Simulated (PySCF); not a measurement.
Al(H)(Me)2(OH2) (C2H9AlO), SMILES O.[CH3][AlH][CH3] (of its parts, which are bonded in the computed structure), neutral, multiplicity 1. Atoms are numbered in the order given.

```xyz
13

Al     0.3948    -0.2628    -0.2046
H      1.7946    -0.0786    -0.9840
C      0.4654    -0.3864     1.7712
H      1.2093     0.2873     2.2344
H      0.7454    -1.4084     2.0845
H     -0.5124    -0.1832     2.2465
C     -1.0771    -1.1644    -1.1508
H     -2.0468    -1.0259    -0.6408
H     -0.9009    -2.2541    -1.2047
H     -1.1963    -0.8142    -2.1909
O     -0.1171     1.7285    -0.2955
H     -0.1268     2.1307     0.5851
H      0.5090     2.2389    -0.8288
```
Charge 0, spin multiplicity 1.

Geometry optimised at ωB97X-D3(BJ)/def2-SVP. The structure was generated by enumeration; whether it is a known compound was not checked.

Two levels are set side by side: PBE/pcSseg-1 (PySCF) and B3LYP/pcSseg-1 (PySCF). GIAO shifts against H2O (¹⁷O), TMS (¹H), TMS (¹³C) at the same level; non-relativistic, no solvent, atoms listed together averaged. Differences are taken from unrounded values.

```tsv
quantity	B3LYP	PBE	PBE minus B3LYP
δ(¹H) of H2 (ppm)	4.61	4.93	0.32
δ(¹³C) of C3, C7 (ppm)	-8.0	-8.1	0.0
δ(¹⁷O) of O11 (ppm)	34.5	35.8	1.2
```

Rough cost on one machine, each run with all the roots and properties that it gave: B3LYP against PBE within a factor of 2.
